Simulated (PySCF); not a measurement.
C₃H₁₄B₂N₂.
Structure used (GFN2-xTB), in Å, numbered top down from 1:
```xyz
21
C3H14B2N2 angstrom
C     -3.0438    0.4684    0.1176
C     -1.7738   -0.3623    0.2517
C     -0.6087    0.2560   -0.5180
N      0.6240   -0.5008   -0.3367
B      1.3951   -0.3925    1.0498
N      2.6926    0.1895    0.3422
B      1.9422    0.0340   -1.0476
H     -3.8626    0.0057    0.6631
H     -3.3335    0.5578   -0.9273
H     -2.8880    1.4680    0.5161
H     -1.4930   -0.4429    1.3033
H     -1.9590   -1.3730   -0.1227
H     -0.4327    1.2736   -0.1639
H     -0.8539    0.3082   -1.5859
H      0.4327   -1.4645   -0.5836
H      1.5945   -1.4602    1.5319
H      0.8991    0.3980    1.7838
H      2.9196    1.1420    0.5948
H      3.5289   -0.3692    0.4463
H      2.4445   -0.7979   -1.7317
H      1.7670    1.0790   -1.5835
```

The closed-shell SCF was solved with PySCF and density fitting under several settings on one GFN2-xTB geometry (grid level 2 and gas phase unless stated).

```json
{"settings": "PBE0/pcSseg-1", "basis functions": "189", "SCF cycles": "12", "E (Eh)": "-281.6497", "HOMO (eV)": "-7.84", "LUMO (eV)": "1.12", "dipole (D)": "0.37"}
{"settings": "PBE0/def2-SVPD", "basis functions": "252", "SCF cycles": "12", "E (Eh)": "-281.5018", "HOMO (eV)": "-7.84", "LUMO (eV)": "0.34", "dipole (D)": "0.33"}
{"settings": "wB97X/STO-3G, start guess vsap, energy threshold 1e-07 Eh", "basis functions": "49", "SCF cycles": "7", "E (Eh)": "-278.5983", "HOMO (eV)": "-8.64", "LUMO (eV)": "11.28", "dipole (D)": "0.29"}
```

Estimate the rows for these settings: (1) PBE0/cc-pVDZ; (2) PBE0/IGLO-II, start guess atom, energy threshold 1e-11 Eh; (3) LDA/pcSseg-1, damping 0.1 at the start, DIIS from the seventh cycle.

```tsv
settings	basis functions	SCF cycles	E (Eh)	HOMO (eV)	LUMO (eV)	dipole (D)
PBE0/cc-pVDZ	168	12	-281.6966	-7.69	1.53	0.32
PBE0/IGLO-II, start guess atom, energy threshold 1e-11 Eh	238	12	-281.7603	-7.80	0.96	0.32
LDA/pcSseg-1, damping 0.1 at the start, DIIS from the seventh cycle	189	18	-279.3728	-6.57	0.08	0.36
```

Over all rows, what range does the HOMO–LUMO gap span?

From 6.65 eV (LDA/pcSseg-1, damping 0.1 at the start, DIIS from the seventh cycle) to 19.92 eV (wB97X/STO-3G, start guess vsap, energy threshold 1e-07 Eh). The functional of the narrowest has no exact exchange, that of the widest range-separated exact exchange.

Compare two rows with the functional PBE0: PBE0/IGLO-II, start guess atom, energy threshold 1e-11 Eh and PBE0/pcSseg-1. Which energy is lower, and by how much?

PBE0/IGLO-II, start guess atom, energy threshold 1e-11 Eh (238 functions) lies 0.1106 Eh or 69 kcal/mol below PBE0/pcSseg-1 (189 functions).

Cycle counts include a coarse-grid stage where the run had one.

One conformer stands for the species.

Wall times with 21 atoms in the input: wB97X/STO-3G indirect spin-spin coupling, 12 s; PBE0/cc-pVDZ NMR shielding, 23 s; PBE0/pcSseg-1 NMR shielding, 28 s; TDDFT LDA/pcSseg-1, 37 s; TDDFT PBE0/def2-SVPD, 47 s; PBE0/IGLO-II indirect spin-spin coupling, 78 s. They ran on one thread of Arm Neoverse V1. This isn't a like-for-like benchmark. The hosts were shared with other jobs, which can slow a run.
